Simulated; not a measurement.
Coulomb parameter of the 5f shell of the uranium ion U2+ in the model configuration [Rn] 5f3 7s1, as a second difference U = [E(n + 0.5) + E(n - 0.5) - 2 E(n)] / (0.5)^2 with all orbitals relaxed. "Bare": the charge of the atom changes with n. "Screened": the 7s shell takes up the change at fixed total charge, which measures U(5f,5f) + U(7s,7s) - 2 U(5f,7s). Calculated with a radial shooting solver on a logarithmic mesh with Libxc functionals: scalar-relativistic Kohn-Sham, PBE, spin-unpolarised, spherical densities, finite nucleus; Fermi nuclear charge, rms radius 5.8571 fm. Estimate both.

Answer. U(bare) = 12.370 eV, U(screened by 7s) = 3.294 eV, against the Slater integral F0(5f,5f) = 17.348 eV with frozen orbitals.

Timing: 5 timed runs behind this took 0.17 to 0.22 s of wall time each (median 0.18 s), on one thread (processor not recorded).
